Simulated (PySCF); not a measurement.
## H4WNO3(+)

H4WNO3(+) is a small molecule (built as: end group NH3+), charge +1, singlet. The structure, one conformer, was relaxed in the gas phase by PBE0-D3(BJ)/def2-SVP. No frequency run checks that it is a minimum.

SMILES: [NH3+][W](=[O])(=[O])[OH]

Coordinates in Å:
```
O1      1.885   -0.989   -0.049
W2      0.634    0.312    0.296
O3      1.019    1.790   -0.418
O4      0.463    0.620    1.944
N5     -1.416   -0.065   -0.356
H6      2.796   -1.311   -0.016
H7     -1.730    0.628   -1.049
H8     -1.576   -0.988   -0.782
H9     -2.076    0.003    0.431
```

Shieldings: GIAO PBE0/pcSseg-1, def2-SVP on W; none for W. Shifts are against computed references at the same level: H TMS (σ 31.27 ppm).

Task: Give the isotropic shieldings and shifts of the distinct atoms.

Result: 
```csv
atoms,bonded to,σ (ppm),δ (ppm)
O1,1 W + 1 H,60.6,-
O3,1 W,-677.3,-
O4,1 W,-676.8,-
N5,1 W + 3 H,253.8,-
H6,1 O,23.04,8.23
H7 H8 H9,1 N,27.68,3.58
```

Values are those of this one static structure, with the three H of a rotating XH3 group averaged; atoms that internal rotation interchanges would show their mean in an NMR spectrum.

Task: By CAM-B3LYP/def2-SVPD (TDDFT singlets, Tamm-Dancoff triplets, ionisation by delta-SCF), where does absorption start, and what does vertical ionisation take?

Result: The lowest singlet lies at 5.06 eV (f 0.006), the strongest of the first 6 at 6.01 eV (f 0.008), the lowest triplet at 4.54 eV; vertical ionisation takes 16.39 eV.

Shieldings and excitations lack spin-orbit coupling, which matters at and next to atoms heavier than Zn. Atoms past Kr carry effective core potentials.

Wall time of the runs with 9 atoms in the input: PBE0/pcSseg-1 W:def2-SVP NMR shielding, 16 s; TDDFT CAM-B3LYP/def2-SVPD, 3.7 min. They ran on one thread of Arm Neoverse N1. The times give a sense of scale, and aren't a controlled comparison. The hosts were shared with other jobs.
